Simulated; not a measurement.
Results of a calculation; reference values are marked as such.
Species: Dy31+. Configuration: [Ar] 3d10 4s2 4p5.

Level of theory: scalar-relativistic Kohn-Sham, revPBE, spin-polarised, spherical densities, finite nucleus; open shells are filled with parallel spins first (spin-orbit coupling, left out, can overturn this in heavy ions); Fermi nuclear charge, rms radius 5.2218 fm (a radial shooting solver on a logarithmic mesh with Libxc functionals).

Energy parts (eV):
part                      energy
total                 -317012.27
kinetic                343061.55
electron-nucleus      -732062.00
Hartree                 77948.56
exchange-correlation    -5960.38

Orbitals (lengths in bohr, moments of r in powers of bohr; r(90%) holds 90 % of the orbital's charge):
orbital  occ.  eigenvalue (eV)  <1/r>  r(90%)
1s up       1        -54828.38  74.55  0.0382
1s down     1        -54827.62  74.55  0.0382
2s up       1        -10107.10  17.34   0.139
2s down     1        -10106.70  17.34   0.139
2p up       3        -9102.312  16.10   0.129
2p down     3        -9101.646  16.10   0.129
3s up       1        -3116.063  6.454   0.339
3s down     1        -3115.434  6.454   0.339
3p up       3        -2807.044  6.059   0.344
3p down     3        -2806.312  6.059   0.343
3d up       5        -2417.609  5.752   0.323
3d down     5        -2416.898  5.752   0.323
4s up       1        -1388.939  3.040   0.675
4s down     1        -1385.431  3.041   0.675
4p up       3        -1274.795  2.870   0.699
4p down     2        -1271.323  2.870   0.700
4d up       0        -1125.904  2.690   0.716
4d down     0        -1122.628  2.690   0.716
4f up       0        -972.9775  2.460   0.692
4f down     0        -970.2123  2.463   0.692
5s up       0        -782.0322  1.744    1.15
5s down     0        -780.7684  1.743    1.15
5p up       0        -730.5425  1.662    1.19
5p down     0        -729.3364  1.661    1.19

The highest occupied level is 4p down at -1271.3 eV. Summed over all electrons, <r^2> = 2.936 bohr^2, which gives a Langevin (diamagnetic) susceptibility term of -2.32 x 10^-6 cm^3/mol. The density falls to 0.001 e/bohr^3 at r = 1.20 bohr. The spin density at the nucleus is -4.971 e/bohr^3 (1s -6.551, 2s 1.487, 3s 1.412, 4s -1.320). Spin moment in Bohr magnetons: 1. The electron density at the nucleus is 7.792e+05 e/bohr^3 (large components only).

The run behind this needed 0.27 s on one thread (processor not recorded).
